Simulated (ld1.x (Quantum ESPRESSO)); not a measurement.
**LDA (PZ) PAW dataset for cadmium, fully relativistic all-electron reference.**

cadmium (Cd), PAW, made with ld1.x (Quantum ESPRESSO) 7.5 (LDA (PZ), fully relativistic). Core [Kr] 4d10, reference 5s0.5 5p0 (charge +1.5). Waves: 5s (bound): rcut 1.90, rcutus 2.35 bohr; 5s channel at 0.4 Ry: rcut 1.90, rcutus 2.35 bohr; 5p (bound, empty): rcut 2.60, rcutus 2.75 bohr; 5p channel at 0.9 Ry: rcut 2.60, rcutus 2.75 bohr. Local part: all-electron potential smoothed inside 2.50 bohr (lloc = -2). Core correction: a·sin(br)/r model core inside 1.40 bohr. Augmentation charge: PSQ, inside the norm-conserving radii.

Open shells are filled in proportion to 2j + 1 (rel_dist='average').

All-electron outer shells of the reference configuration (LDA (PZ), scalar-relativistic, ld1.x):

```
shell  level (eV)  outermost node (bohr)  outermost maximum (bohr)
   5s      -17.51                   1.06                      2.18
   5p      -11.13                   1.18                      2.66
```

Tests: 5s2 5p0; 5s1 5p0; 5s1.5 5p0; 5s1 5p1; 5s0 5p1; 5s0 5p2. Which has the largest error in its energy relative to the reference configuration, and how large is it?

5s2 5p0, with -292 meV (all-electron minus pseudo) on -17.36 eV.

The ghost test of this file was not conclusive.

Run time: the calculation behind this took 3.7 s of wall time on one thread (processor not recorded).
